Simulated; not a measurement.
Es75+, configuration [Ar] 3d6 (the NIST ground configuration).

Calculated with a radial shooting solver on a logarithmic mesh with Libxc functionals: non-relativistic Kohn-Sham, PBE, spin-polarised, spherical densities, point nucleus; open shells are filled with parallel spins first (spin-orbit coupling, left out, can overturn this in heavy ions); relativity is left out, which matters for an element this heavy.

Energy parts (eV):
| part | energy |
|---|---|
| total | -666382.60 |
| kinetic | 666347.18 |
| electron-nucleus | -1403581.54 |
| Hartree | 78225.84 |
| exchange-correlation | -7374.08 |

Orbitals (lengths in bohr, moments of r in powers of bohr):
[
 {"orbital": "1s up", "occ.": "1", "eigenvalue (eV)": "-122716.8", "<r>": "0.01526", "<1/r>": "98.45"},
 {"orbital": "1s down", "occ.": "1", "eigenvalue (eV)": "-122716.4", "<r>": "0.01526", "<1/r>": "98.45"},
 {"orbital": "2s up", "occ.": "1", "eigenvalue (eV)": "-26178.22", "<r>": "0.06339", "<1/r>": "23.54"},
 {"orbital": "2s down", "occ.": "1", "eigenvalue (eV)": "-26146.53", "<r>": "0.06335", "<1/r>": "23.56"},
 {"orbital": "2p up", "occ.": "3", "eigenvalue (eV)": "-25599.95", "<r>": "0.05340", "<1/r>": "23.56"},
 {"orbital": "2p down", "occ.": "3", "eigenvalue (eV)": "-25577.16", "<r>": "0.05335", "<1/r>": "23.58"},
 {"orbital": "3s up", "occ.": "1", "eigenvalue (eV)": "-10351.03", "<r>": "0.1511", "<1/r>": "9.765"},
 {"orbital": "3s down", "occ.": "1", "eigenvalue (eV)": "-10325.93", "<r>": "0.1513", "<1/r>": "9.744"},
 {"orbital": "3p up", "occ.": "3", "eigenvalue (eV)": "-10097.48", "<r>": "0.1423", "<1/r>": "9.725"},
 {"orbital": "3p down", "occ.": "3", "eigenvalue (eV)": "-10069.44", "<r>": "0.1426", "<1/r>": "9.703"},
 {"orbital": "3d up", "occ.": "5", "eigenvalue (eV)": "-9661.587", "<r>": "0.1222", "<1/r>": "9.636"},
 {"orbital": "3d down", "occ.": "1", "eigenvalue (eV)": "-9623.371", "<r>": "0.1224", "<1/r>": "9.623"},
 {"orbital": "4s up", "occ.": "0", "eigenvalue (eV)": "-5500.454", "<r>": "0.2807", "<1/r>": "5.234"},
 {"orbital": "4s down", "occ.": "0", "eigenvalue (eV)": "-5491.732", "<r>": "0.2810", "<1/r>": "5.226"},
 {"orbital": "4p up", "occ.": "0", "eigenvalue (eV)": "-5385.131", "<r>": "0.2739", "<1/r>": "5.200"},
 {"orbital": "4p down", "occ.": "0", "eigenvalue (eV)": "-5375.602", "<r>": "0.2743", "<1/r>": "5.191"}
]

The highest occupied level is 3d down at -9623.4 eV. The density falls to 0.001 e/bohr^3 at r = 0.47 bohr. Virial ratio -V/T = 2.00005. For comparison, the ionisation energy in NIST's Atomic Spectra Database is 9720 eV (theoretical). In exact Kohn-Sham theory the highest level is minus the ionisation energy, but local and semilocal functionals leave it too shallow, through self-interaction and a potential that decays too fast; potentials with the right tail come closer. The electron density at the nucleus is 6.988e+05 e/bohr^3. The spin density at the nucleus is -22.00 e/bohr^3 (1s -4.64, 2s -59.28, 3s 41.92). Spin moment in Bohr magnetons: 4. Summed over all electrons, <r^2> = 0.3260 bohr^2, which gives a Langevin (diamagnetic) susceptibility term of -0.258 x 10^-6 cm^3/mol.

The calculation behind this needed 0.15 s on one thread (processor not recorded).
